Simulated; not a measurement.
Born–Oppenheimer molecular dynamics of BClF$_{2}$H$_{2}$O (7 atoms, charge 0, multiplicity 1). It starts at the highest image of a converged band, a first-order saddle point between two minima.

The calculation used RKS PBE-D4/def2-SVP.

| Quantity | Value |
| --- | --- |
| ensemble | NVE (velocity Verlet) |
| time step | 0.5 fs |
| steps asked | 200 |
| starting velocities drawn for | 100 K |
| seed | 9605 |

Frames 2.5 fs apart, positions in Å, forces in eV/Å.

Velocities at 25 fs (Å/ps):

```
B 3.52 -6.12 1.67
O -1.39 -1.43 1.03
H -2.40 -0.10 4.45
F 0.40 1.37 -0.96
F -1.46 0.56 -0.35
Cl 0.09 1.30 -0.26
H 3.23 6.42 -5.00
```

```xyz
7
Properties=species:S:1:pos:R:3:forces:R:3 time_fs=25 energy_less_start_eV=0.017 T=74
B -0.023 0.126 0.145 -0.20 -0.72 0.31
O 0.033 -0.096 1.598 0.63 0.10 -0.51
H -0.767 -0.466 1.972 -0.89 -0.36 0.25
F 1.130 -0.120 -0.462 0.26 -0.01 -0.36
F -1.182 -0.114 -0.502 0.22 0.13 0.29
Cl 0.083 2.300 0.590 -0.06 0.80 -0.17
H 0.067 1.315 1.602 0.05 0.06 0.20
7
Properties=species:S:1:pos:R:3:forces:R:3 time_fs=27.5 energy_less_start_eV=-0.006 T=110
B -0.016 0.109 0.150 -0.74 -0.70 0.30
O 0.030 -0.100 1.600 -0.33 -0.48 -0.06
H -0.793 -0.474 1.986 0.18 0.14 -0.30
F 1.132 -0.117 -0.465 0.39 -0.07 -0.38
F -1.185 -0.112 -0.503 0.51 0.13 0.41
Cl 0.084 2.304 0.589 -0.03 0.89 -0.17
H 0.076 1.333 1.596 0.03 0.10 0.21
7
Properties=species:S:1:pos:R:3:forces:R:3 time_fs=30 energy_less_start_eV=-0.028 T=144
B -0.012 0.088 0.157 -0.90 -0.61 0.23
O 0.026 -0.105 1.601 -0.67 -0.74 0.06
H -0.811 -0.475 1.986 0.58 0.31 -0.48
F 1.134 -0.114 -0.469 0.33 -0.11 -0.30
F -1.186 -0.110 -0.502 0.65 0.08 0.48
Cl 0.084 2.309 0.588 -0.01 0.89 -0.07
H 0.087 1.357 1.601 0.02 0.18 0.08
7
Properties=species:S:1:pos:R:3:forces:R:3 time_fs=32.5 energy_less_start_eV=-0.072 T=212
B -0.013 0.063 0.165 -0.59 -0.50 0.14
O 0.021 -0.113 1.603 0.45 -0.36 -0.60
H -0.804 -0.462 1.960 -0.56 -0.20 0.12
F 1.138 -0.111 -0.474 0.06 -0.11 -0.11
F -1.186 -0.108 -0.499 0.62 -0.01 0.47
Cl 0.084 2.316 0.587 0.01 0.89 0.05
H 0.100 1.393 1.611 0.02 0.28 -0.08
7
Properties=species:S:1:pos:R:3:forces:R:3 time_fs=35 energy_less_start_eV=-0.120 T=287
B -0.017 0.036 0.174 -0.04 -0.41 0.05
O 0.016 -0.123 1.602 0.35 -0.51 -0.68
H -0.824 -0.457 1.939 -0.51 -0.17 0.17
F 1.142 -0.109 -0.480 -0.30 -0.11 0.13
F -1.183 -0.106 -0.495 0.45 -0.10 0.37
Cl 0.084 2.325 0.586 0.02 1.05 0.02
H 0.113 1.444 1.617 0.03 0.25 -0.07
7
Properties=species:S:1:pos:R:3:forces:R:3 time_fs=37.5 energy_less_start_eV=-0.161 T=349
B -0.022 0.006 0.183 0.51 -0.32 -0.04
O 0.013 -0.134 1.599 -0.88 -1.07 -0.23
H -0.868 -0.460 1.926 0.71 0.29 -0.24
F 1.145 -0.106 -0.485 -0.61 -0.12 0.34
F -1.180 -0.104 -0.490 0.20 -0.18 0.22
Cl 0.084 2.335 0.585 0.02 1.35 -0.23
H 0.129 1.510 1.621 0.05 0.05 0.17
7
Properties=species:S:1:pos:R:3:forces:R:3 time_fs=40 energy_less_start_eV=-0.206 T=419
B -0.024 -0.025 0.191 0.89 -0.14 -0.18
O 0.006 -0.149 1.595 -0.47 -0.96 -0.36
H -0.878 -0.450 1.902 0.29 0.12 0.01
F 1.146 -0.105 -0.489 -0.78 -0.17 0.50
F -1.175 -0.103 -0.484 -0.01 -0.26 0.09
Cl 0.084 2.348 0.583 0.00 1.53 -0.42
H 0.147 1.578 1.634 0.07 -0.12 0.36
7
Properties=species:S:1:pos:R:3:forces:R:3 time_fs=42.5 energy_less_start_eV=-0.245 T=480
B -0.021 -0.058 0.199 0.93 0.09 -0.39
O -0.001 -0.168 1.589 0.69 -0.63 -0.58
H -0.875 -0.433 1.880 -0.84 -0.23 0.46
F 1.145 -0.104 -0.491 -0.76 -0.24 0.56
F -1.171 -0.102 -0.478 -0.10 -0.33 0.01
Cl 0.085 2.363 0.581 0.01 1.34 -0.17
H 0.169 1.641 1.667 0.06 0.01 0.11
7
Properties=species:S:1:pos:R:3:forces:R:3 time_fs=45 energy_less_start_eV=-0.297 T=559
B -0.012 -0.089 0.205 0.50 0.29 -0.54
O -0.007 -0.190 1.582 -0.15 -0.90 0.07
H -0.909 -0.426 1.880 0.16 0.06 0.07
F 1.141 -0.103 -0.492 -0.50 -0.32 0.49
F -1.167 -0.103 -0.472 -0.08 -0.38 -0.04
Cl 0.085 2.380 0.579 0.05 1.04 0.26
H 0.195 1.705 1.705 0.03 0.20 -0.31
7
Properties=species:S:1:pos:R:3:forces:R:3 time_fs=47.5 energy_less_start_eV=-0.325 T=604
B -0.002 -0.119 0.207 -0.18 0.43 -0.50
O -0.013 -0.214 1.575 -0.63 -0.98 0.56
H -0.936 -0.416 1.885 0.83 0.20 -0.26
F 1.135 -0.104 -0.491 -0.08 -0.38 0.32
F -1.163 -0.105 -0.466 -0.01 -0.41 -0.09
Cl 0.085 2.400 0.577 0.05 0.96 0.29
H 0.222 1.780 1.727 0.02 0.17 -0.32
7
Properties=species:S:1:pos:R:3:forces:R:3 time_fs=50 energy_less_start_eV=-0.359 T=655
B 0.008 -0.147 0.207 -0.82 0.54 -0.26
O -0.021 -0.243 1.569 0.70 -0.65 0.21
H -0.924 -0.397 1.879 -0.36 -0.05 0.11
F 1.130 -0.106 -0.489 0.39 -0.41 0.09
F -1.159 -0.108 -0.460 0.02 -0.42 -0.15
Cl 0.086 2.420 0.575 0.00 1.05 -0.11
H 0.251 1.863 1.732 0.07 -0.07 0.11
7
Properties=species:S:1:pos:R:3:forces:R:3 time_fs=52.5 energy_less_start_eV=-0.371 T=675
B 0.013 -0.172 0.206 -1.20 0.61 0.05
O -0.027 -0.273 1.565 1.13 -0.53 0.12
H -0.928 -0.378 1.878 -0.67 -0.09 0.18
F 1.126 -0.109 -0.487 0.74 -0.42 -0.10
F -1.155 -0.112 -0.455 -0.07 -0.41 -0.27
Cl 0.086 2.443 0.573 -0.05 1.00 -0.29
H 0.283 1.943 1.742 0.10 -0.16 0.31
```

Of the whole run (100 fs, mean temperature of the second half 817 K): The conserved energy stayed within 0.05 meV per atom of its start (net change 0.044 meV per atom), so the integration is sound. The kinetic energy rose, since the run started high on the potential surface and went downhill. It ends in pieces (BF2HO + ClH), so much of that is their flight and rotation, not heat. A run of 0.1 ps of so small a system gives no equilibrium averages. The orbitals stay closed-shell, which can raise the energy where a bond breaks towards radicals; this wasn't checked here.

Run time: 3.3 min on 2 threads of Arm Neoverse V2, on a shared host, peak memory 0.11 GiB.
